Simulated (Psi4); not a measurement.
C$_{4}$H$_{10}$Be, charge -1, doublet, geometry from GFN2-xTB (such geometries of metal compounds can be far from the true shape) (a state made from the parent by changing its charge; the spin is typed, not shown lowest) (a gas-phase anion, which may not be bound at this level). Base run: Psi4 with PBE0/STO-3G.

The Psi4 input:
```
memory 2 GB

molecule {
-1 2
Be    0.88495218    0.42830483   -0.38015508
C     1.39662151   -0.60768527    1.05205713
C     0.95147789   -1.93514229    0.46554251
H     0.82845398   -0.44311119    1.98329159
H     2.44841924   -0.71955583    1.38032029
H     1.51302885   -2.15105337   -0.45002473
H    -0.10018075   -1.88438454    0.18991389
H     1.07323820   -2.81030499    1.13446827
C    -0.98415472    0.55670125   -0.46277029
C    -1.58167665    1.89074909   -0.90050341
H    -1.39939613    0.33177120    0.53383697
H    -1.41619321   -0.22157419   -1.12140351
H    -1.25836344    2.14055156   -1.91569281
H    -1.23494686    2.69569103   -0.24647054
H    -2.68747680    1.92101417   -0.89357480
}

set {
  basis sto-3g
  reference uks
}

energy('pbe0')
print_variables()
```

The base run was repeated with changes; each row names its change, and settings that it needs were set with it.

| change | ΔE vs base (kcal/mol) | <S^2> | SCF cycles |
|---|---|---|---|
| base | 0.000 | 0.750 | 8 |
| charge = 0; multiplicity = 1 | -59.22 | 0.000 | 7 |
| charge = 0; multiplicity = 3 | 10.07 | 2.006 | 9 |
| charge = -2; multiplicity = 1 | 300.1 | 0.000 | 7 |
| charge = 1; multiplicity = 2 | 114.9 | 0.758 | 9 |
| charge = -1; multiplicity = 6 | 403.1 | 8.753 | 12 |
| charge = -1; multiplicity = 4 | 137.9 | 3.752 | 9 |

Open shells are given as the SCF converged; they aren't shown to be the lowest states, and a large step between rows can be another state.

All states are at the same geometry, so the differences are vertical. Another spin state of an ion may lie lower. Anions depend strongly on diffuse functions, and one that lies above the neutral species isn't bound at this level. A row whose <S^2> is well above S(S+1) is a mixture of spin states.
